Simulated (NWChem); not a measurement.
System: AlH$_{2}$OCl$_{3}$; SMILES of its parts O.[Cl][Al]([Cl])[Cl]

Input file for NWChem:

```
start job
memory heap 200 mb stack 900 mb global 1100 mb
geometry units angstroms noautoz
  Al    -0.081871    -0.127244    -0.021842
  Cl    -1.277959    -1.719823     0.673836
  Cl     2.039255    -0.367127     0.052394
  Cl    -0.836143     1.858601     0.202333
  O     -0.194467    -0.139392    -2.001004
  H     -0.517085     0.751806    -2.262963
  H      0.730021    -0.212241    -2.328043
end
basis spherical
  * library cc-pvdz
end
dft
  xc xpbe96 cpbe96
  iterations 150
  mulliken
end
task dft energy
```

Coordinates come from a PBE-D3(BJ)/def2-SVP optimisation.

Question: What results follow from this input? (PBE/cc-pVDZ.) Quantities: basis functions; energy (Ha); highest occupied level (eV); orbital gap (eV); dipole (D).

Answer: 
```json
{
 "number_of_basis_functions": "96",
 "energy (Ha)": "-1698.93",
 "highest occupied level (eV)": "-7.27",
 "orbital gap (eV)": "5.84",
 "dipole (D)": "4.73"
}
```
